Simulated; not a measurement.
Reactions of C2H6BFS, SMILES `CBSCF`.

Isolated molecules relaxed with PBE0-D4/def2-TZVP; ΔE leaves out vibrations. CBS: MP2 limit from def2 TZ/QZ plus the TZ coupled-cluster correction, frozen cores. This one scheme is used for every species. Functionals use def2-TZVPP. B3LYP here is the variant with VWN-RPA as its local correlation; programs differ in this. Each species was taken in one conformer, which may not be the lowest.

```csv
reaction,B3LYP-D4 (eV),B2PLYP (eV),r2SCAN-D4 (eV),CCSD(T)/CBS(def2) (eV)
`CBSCF` + H₂O → `OCF` + `CBS`,-0.01,-0.03,-0.01,0.07
`CBSCF` + `O[SiH2][SiH3]` → `CB[SiH](O)[SiH3]` + `FCS`,1.18,1.24,1.20,1.21
`CBSCF` + `FBS` → `FBSCF` + `CBS`,0.02,0.02,0.02,0.03
`CBSCF` + `S=C=CCl` → `CBC(Cl)=C=S` + `FCS`,0.21,0.23,0.21,0.26
`CBSCF` + H₂ → `BC` + `FCS`,0.84,0.80,0.93,0.86
`CBSCF` + `NC[SiH3]` → `CBNC[SiH3]` + `FCS`,-0.58,-0.56,-0.51,-0.53
`CBSCF` + `C=N` → `C=NBC` + `FCS`,-0.26,-0.21,-0.23,-0.11
`CBSCF` + `CS[SiH3]` → `CB[SiH2]SC` + `FCS`,1.17,1.22,1.20,1.18
```

Largest T1 diagnostic: 0.015, for `CBC(Cl)=C=S`.

Wall-clock times of runs on species here: PBE0-D4/def2-TZVP vibrational analysis (15 runs), 0.15 s to 4.3 min each. They ran on 2 to 4 threads of various AMD EPYC, Arm Neoverse and Intel Xeon processors (where recorded). Some shared hosts; development build.
